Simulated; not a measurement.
Calculated with an electronic-structure code (gas phase, PBE0-D4/def2-TZVP geometries, no zero-point term in ΔE). CCSD(T)/CBS adds triple-zeta CCSD(T) − MP2 to the extrapolated MP2 energy (def2 sets, frozen cores). Functionals use def2-TZVPP. Elements past krypton have def2 core potentials. For I outer-core shells are correlated without core-valence functions, which leaves a few kJ/mol of doubt a bond.

Reaction (substitution at a C–C bond): `CC(C)I` + `FC1N[SiH2]1` → `CN1[SiH2]C1F` + `CCI`

`CC(C)I`:

Cartesian coordinates in Å:
```
C 0.106 -0.472 -1.204
C 0.519 0.059 0.147
C -0.629 0.619 0.951
I 1.495 -1.517 1.278
H 0.956 -0.864 -1.764
H -0.636 -1.267 -1.104
H -0.344 0.340 -1.786
H 1.316 0.796 0.046
H -1.396 -0.139 1.123
H -0.301 1.001 1.918
H -1.087 1.444 0.394
```

`FC1N[SiH2]1`:

Z-matrix (Å, degrees):
```
C
N 1 1.422
Si 1 1.850 2 61.2
F 1 1.380 2 114.9 3 116.1
H 1 1.091 2 118.4 3 -114.4
H 2 1.006 1 124.7 3 143.5
H 3 1.478 1 123.7 2 97.3
H 3 1.483 1 120.1 2 -105.1
```

`CN1[SiH2]C1F`:

```xyz
11

C    -0.637   -0.070   -1.436
N    -0.130   -0.154   -0.097
Si    0.842   -0.783    1.136
C     0.096    0.885    0.827
F    -1.027    1.333    1.512
H    -1.700    0.187   -1.440
H    -0.520   -1.034   -1.934
H    -0.097    0.686   -2.020
H     2.277   -1.065    0.878
H     0.257   -1.755    2.089
H     0.639    1.771    0.485
```

`CCI`:

Cartesian coordinates in Å:
```
C 0.769 -0.056 -0.292
C -0.702 -0.043 0.036
I -1.085 0.731 2.004
H 0.913 -0.457 -1.301
H 1.328 -0.682 0.405
H 1.193 0.948 -0.263
H -1.140 -1.039 0.040
H -1.275 0.598 -0.630
```

Q: Is it downhill or uphill in electronic energy at CCSD(T)/CBS, and by how much? (Best estimate.)

A: the program gave: Uphill: ΔE = +7.8 kcal/mol.

Q: What do these levels give: PBE-D4, PBE0-D4, B2PLYP, HF/def2-QZVPP, MP2/def2-QZVPP, MP2/CBS(def2)? (Estimate.)

A: the program gave: PBE-D4 6.1, PBE0-D4 6.4, B2PLYP 6.1, HF/def2-QZVPP 4.9, MP2/def2-QZVPP 8.3, MP2/CBS(def2) 8.5 kcal/mol.

Largest T1 diagnostic among the species: 0.013.

In def2-TZVPP, CCSD(T) changes the Hartree–Fock value by +2.4 kcal/mol (the triples alone add +0.3 kcal/mol) and MP2 changes it by +3.1 kcal/mol.

Wall times of runs on species here (8 to 11 atoms): PBE-D4/def2-TZVPP single point (4 runs), 1.4 to 2.6 s each; PBE0-D4/def2-TZVPP single point (4 runs), 1.5 to 3.7 s each; MP2/def2-QZVPP single point (4 runs), 8 to 23 s each; PBE0-D4/def2-TZVP relaxation (4 runs), 8.5 to 71 s each; PBE0-D4/def2-TZVP vibrational analysis (3 runs), 51 s to 2 min each; CCSD(T)/def2-TZVPP single point (4 runs), 41 s to 2.8 min each. They ran on 2 to 4 threads of Arm Neoverse V1 or Arm Neoverse V2. The hosts were shared with other jobs. The program was a development build.
